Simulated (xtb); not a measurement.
xtb was given this input for iodine monochloride in its triplet state (`--uhf 2`), an excited state, as the ground state is a singlet:
```
$ xtb mol.xyz --gfn 2 --uhf 2 --opt vtight --json

# file mol.xyz
2

Cl     1.15197856    -0.03160438     0.00602490
I     -1.17176948    -0.03780034     0.01121405
```

Problem. What does this run give for the dipole moment, total energy at the end of the optimisation?

Solution. 
```
Quantity                                            Value
-------------------------------------------  ------------
dipole moment                                      0.21 D
total energy at the end of the optimisation  -8.289382 Ha
```
